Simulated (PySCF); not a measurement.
**A ladder of Hamiltonians for Pa⁷⁹⁺ (protactinium, charge +79)**

Occupied: 1s1/2, 2s1/2, 2p1/2, 2p3/2, 3s1/2. Hartree-Fock calculated with PySCF 2.14 in an even-tempered Gaussian basis (19 s from 14 bohr⁻², ratio 2.3; 17 p from 17 bohr⁻², ratio 2.3), Gaussian nucleus throughout. NR is non-relativistic, sf-X2C the spin-free one-electron X2C Hamiltonian, X2C adds the bare one-electron spin-orbit term, X2C-SNSO screens it by Boettger's factors, DC is four-component Dirac-Coulomb, and the Gaunt and Breit terms are added at first order (total energies over the DC spinors, levels after relaxing the spinors in that mean field). QED terms are absent. Levels marked empty are virtual spinors of this ion; the basis has s and p functions only, so 3d, which can lie below the n = 4 levels, is absent.

| level (eV) | NR | sf-X2C | X2C | X2C-SNSO |
| --- | --- | --- | --- | --- |
| 1s1/2 | -106376.7 | -121153.3 | -121096.2 | -121099.0 |
| 2s1/2 | -24341.1 | -28685.1 | -28670.8 | -28671.5 |
| 2p1/2 | -23844.3 | -25221.5 | -28053.1 | -27971.3 |
| 2p3/2 | -23844.3 | -25221.5 | -24224.7 | -24244.9 |
| 3s1/2 | -10295.1 | -11679.5 | -11676.9 | -11677.0 |
| 3p1/2 (empty) | -10001.2 | -10561.0 | -11321.6 | -11300.0 |
| 3p3/2 (empty) | -10001.2 | -10561.0 | -10285.7 | -10291.3 |
| 4s1/2 (empty) | -5592.7 | -6175.9 | -6174.9 | -6175.0 |

Task: Where do the four-component calculations put these levels?

Result: 1s1/2: DC -121287.0, DC+Gaunt -120805.9, DC+Breit -120837.1; 2s1/2: DC -28702.5, DC+Gaunt -28645.4, DC+Breit -28650.1; 2p1/2: DC -27999.3, DC+Gaunt -27901.7, DC+Breit -27910.2; 2p3/2: DC -24263.9, DC+Gaunt -24204.3, DC+Breit -24213.2; 3s1/2: DC -11684.6, DC+Gaunt -11669.1, DC+Breit -11671.1; 3p1/2 (empty): DC -11307.5, DC+Gaunt -11282.4, DC+Breit -11285.5; 3p3/2 (empty): DC -10295.5, DC+Gaunt -10280.0, DC+Breit -10283.2; 4s1/2 (empty): DC -6177.9, DC+Gaunt -6171.9, DC+Breit -6172.8 (eV).

```
Hamiltonian  E (hartree)  E − E(DC) (hartree)  CPU seconds
         NR  -16540.5158            2033.7287         0.65
     sf-X2C  -18500.7816              73.4629         0.49
        X2C  -18564.5308               9.7137         0.49
   X2C-SNSO  -18561.3826              12.8619         0.49
         DC  -18574.2445               0.0000           22
   DC+Gaunt  -18544.5789              29.6656           38
   DC+Breit  -18547.1073              27.1372          100
```

Weight of the small component: 1s1/2 0.124, 2s1/2 0.0299, 2p1/2 0.0298, 2p3/2 0.0256, 3s1/2 0.0118, 3p1/2 0.0117, 3p3/2 0.0105, 4s1/2 0.00612.

Koopmans' value for the highest occupied level at DC+Breit: 11671.1 eV, against an ionisation energy of 11660 ± 140 eV (theoretical estimate listed by NIST; NIST Atomic Spectra Database, ionization energies); the former lacks relaxation, correlation, QED and recoil.

The whole ladder took 170 s of wall time on 1 thread of Neoverse-V1 (shared host), launched as `OMP_NUM_THREADS=1 python relrun2.py TASK.json OUT` (a driver that calls PySCF for each Hamiltonian).
